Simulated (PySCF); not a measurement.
Match the calculated data to a structure.

All candidates are C10H12.

* 13C NMR: chemical shifts (computed TMS as zero) by class: 151.3 (1 C), 145.0 (1 C), 141.8 (1 C), 134.7 (1 C), 133.5 (1 C), 133.5 (1 C), 127.1 (1 C), 117.8 (1 C), 35.3 (1 C), 22.6 (1 C) ppm [GIAO PBE0/pcSseg-1]
* 1H NMR: chemical shifts (computed TMS as zero) by class: 7.93 (1 H), 7.56 (1 H), 7.33 (1 H), 7.19 (1 H), 6.84 (1 H), 6.29 (1 H), 5.59 (1 H), 2.66 (2 H), 1.22 (3 H) ppm [GIAO PBE0/pcSseg-1]
* Rotational structure: rotational constants A, B, C: 2.091, 0.962, 0.697 GHz [GFN2-xTB]
* Dipole: 0.52 D [PBE0/pcSseg-1]

The electronic properties come from PySCF, for the isolated species, density fitting. Levels stand in brackets. The structure is a single GFN2-xTB conformer in the gas phase; no vibrational or solvent corrections. NMR classes are plain means over equivalent atoms (diastereotopic ones count apart unless rotation or inversion swaps them), as if these changed places fast.

Question: Which candidate is it?
A. `C#C/C=C1/CC[C@@H]1CC=C`
B. `C=C[C@]1(C#CCC)C=CC1`
C. `C/C=C\C=C/C#CC1CC1`
D. `C=Cc1cccc(CC)c1`
E. `Cc1ccc(C2CC2)cc1`

Answer: D. It is `C=Cc1cccc(CC)c1`. Numbering: `[CH2:1]=[CH:2][c:3]1[cH:4][cH:5][cH:6][c:7]([CH2:8][CH3:9])[cH:10]1`. Its formula, C10H12, gives 5 degrees of unsaturation: 1 ring and 4 π bonds in the structure found (Kekulé form). 10 carbons fall into 10 classes; from least to most shielded: substituted aromatic carbon [C7] (151.3 ppm), alkene CH carbon [C2] (145.0 ppm), substituted aromatic carbon [C3] (141.8 ppm), aromatic CH carbon [C5] (134.7 ppm), aromatic CH carbon [C4] (133.5 ppm), aromatic CH carbon [C6] (133.5 ppm), aromatic CH carbon [C10] (127.1 ppm), terminal =CH2 carbon [C1] (117.8 ppm), benzylic-type carbon [C8] (35.3 ppm), methyl carbon [C9] (22.6 ppm). Hydrogen classes from least to most shielded: 1 H on an aromatic CH carbon, C10 (7.93 ppm), 1 H on an aromatic CH carbon, C5 (7.56 ppm), 1 H on an aromatic CH carbon, C6 (7.33 ppm), 1 H on an aromatic CH carbon, C4 (7.19 ppm), 1 H on an alkene CH carbon, C2 (6.84 ppm), 1 H on a terminal =CH2 carbon, C1 (6.29 ppm), 1 H on a terminal =CH2 carbon, C1 (5.59 ppm), 2 H on a benzylic-type carbon, C8 (2.66 ppm), 3 H on a methyl carbon, C9 (1.22 ppm). The optimised geometry has point group C1 and is an asymmetric top.

The others, at the same levels:
- `C=C[C@]1(C#CCC)C=CC1` fails: its computed 13C shifts are 151.3 (1 C), 148.2 (1 C), 146.4 (1 C), 117.4 (1 C), 91.6 (1 C), 88.3 (1 C), 50.1 (1 C), 46.6 (1 C), 17.5 (1 C), 15.8 (1 C) ppm, 1H shifts are 6.48 (1 H), 6.47 (1 H), 6.45 (1 H), 5.42 (1 H), 5.25 (1 H), 2.81 (1 H), 2.55 (1 H), 2.32 (1 H), 2.30 (1 H), 1.19 (3 H) ppm and rotational constant A is 2.273 GHz (against 2.091 GHz).
- `C#C/C=C1/CC[C@@H]1CC=C` fails: its computed 13C shifts are 173.7 (1 C), 146.1 (1 C), 122.8 (1 C), 109.4 (1 C), 91.9 (1 C), 84.9 (1 C), 44.3 (1 C), 43.7 (1 C), 29.3 (1 C), 22.3 (1 C) ppm, 1H shifts are 6.02 (1 H), 5.61 (1 H), 5.40 (1 H), 5.31 (1 H), 3.55 (1 H), 3.15 (1 H), 2.87 (1 H), 2.84 (1 H), 2.81 (1 H), 2.04 (1 H), 1.72 (1 H), 1.70 (1 H) ppm and rotational constant A is 1.837 GHz (against 2.091 GHz).
- `Cc1ccc(C2CC2)cc1` fails: it has 7 carbon classes against 10; its computed 13C shifts are 147.6 (1 C), 139.9 (1 C), 134.2 (2 C), 129.7 (2 C), 23.8 (1 C), 18.6 (1 C), 14.3 (2 C) ppm, 1H shifts are 7.37 (2 H), 7.12 (2 H), 2.46 (3 H), 1.67 (1 H), 1.01 (2 H), 0.60 (2 H) ppm and rotational constant A is 4.085 GHz (against 2.091 GHz).
- `C/C=C\C=C/C#CC1CC1` fails: it has 9 carbon classes against 10; its computed 13C shifts are 138.9 (1 C), 136.9 (1 C), 134.0 (1 C), 116.5 (1 C), 115.3 (1 C), 80.8 (1 C), 17.2 (1 C), 12.7 (2 C), 4.0 (1 C) ppm, 1H shifts are 6.80 (1 H), 6.77 (1 H), 5.81 (1 H), 5.74 (1 H), 1.95 (3 H), 1.54 (1 H), 0.88 (2 H), 0.74 (2 H) ppm and rotational constant A is 2.928 GHz (against 2.091 GHz).

Each candidate is one conformer, not necessarily the lowest. The conformers computed, where there is a choice (atom-mapped SMILES and torsion angles):
- `[CH2:1]=[CH:2][c:3]1[cH:4][cH:5][cH:6][c:7]([CH2:8][CH3:9])[cH:10]1`: C1–C2–C3–C4 179°, C6–C7–C8–C9 -91°
- `[CH2:1]=[CH:2][C@:3]1([C:4]#[C:5][CH2:6][CH3:7])[CH:8]=[CH:9][CH2:10]1`: C1–C2–C3–C4 131°
- `[CH:1]#[C:2]/[CH:3]=[C:4]1/[CH2:5][CH2:6][C@@H:7]1[CH2:8][CH:9]=[CH2:10]`: C6–C7–C8–C9 71°, C7–C8–C9–C10 -115°
- `[CH3:1][c:2]1[cH:3][cH:4][c:5]([CH:6]2[CH2:7][CH2:8]2)[cH:9][cH:10]1`: C4–C5–C6–C7 36°
- `[CH3:1]/[CH:2]=[CH:3]\[CH:4]=[CH:5]/[C:6]#[C:7][CH:8]1[CH2:9][CH2:10]1`: C2–C3–C4–C5 180°

Time and hardware: 5 timed runs behind this (PBE0/pcSseg-1 NMR shielding; inputs of 22 atoms) needed 50 to 82 s of wall time each (median 63 s), on one thread of Arm Neoverse V1 (where recorded). Some hosts were shared with other jobs, which can slow a run.
